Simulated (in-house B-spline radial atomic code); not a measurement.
Successive ionisation energies of neptunium; each step leads to the configuration of the next row (after the last: bare). Dirac energy differences include first-order Breit, QED and recoil terms. NIST's values go from ground level to ground level; the uncertainty of those that are theory runs from under 0.1 % in few-electron ions to several per cent in heavy many-electron ones. Computed with a radial B-spline atomic code at the basis-set limit: Dirac-Hartree-Fock, jj configuration that fills j = l - 1/2 first, finite nuclei.

A number in brackets counts the electrons of a j subshell.

```csv
ion,configuration,ionisation energy (eV),tabulated value (eV),computed minus tabulated (eV),highest orbital,largest mean radius (bohr)
Np84+,[He] 2s2 2p1/2(2) 2p3/2(3),26311.2,26300,11,2p3/2,0.054631
Np85+,[He] 2s2 2p1/2(2) 2p3/2(2),?,?,?,?,?
Np86+,[He] 2s2 2p1/2(2) 2p3/2(1),27211.3,27210,1,2p3/2,0.054273
Np87+,[He] 2s2 2p1/2(2),31913.6,31910,4,2p1/2,0.054095
Np88+,[He] 2s2 2p1/2(1),32504.0,32500,4,2p1/2,0.053868
Np89+,[He] 2s2,33251.4,33300,-49,2s1/2,0.053642
Np90+,[He] 2s1,?,?,?,?,?
Np91+,1s2,132902.6,132911,-8,1s1/2,0.013371
Np92+,1s1,135200.9,135202,-1,1s1/2,0.0133
```

Problem. Fill in the row of Np85+.

Solution. ionisation energy (eV): 26759.5; tabulated value (eV): 26770; computed minus tabulated (eV): -10; highest orbital: 2p3/2; largest mean radius (bohr): 0.054452.

Problem. Fill in the row of Np90+.

Solution. ionisation energy (eV): 33721.3; tabulated value (eV): 33722.2; computed minus tabulated (eV): -1; highest orbital: 2s1/2; largest mean radius (bohr): 0.053441.

Problem. Where is the largest jump?

Solution. From Np90+ to Np91+, by a factor of 3.94 (33721 to 132900 eV); the highest orbital goes from 2s1/2 to 1s1/2.

Cost: 9 timed runs behind this took 0.09 to 0.19 s of wall time each (median 0.13 s), on one thread (processor not recorded).
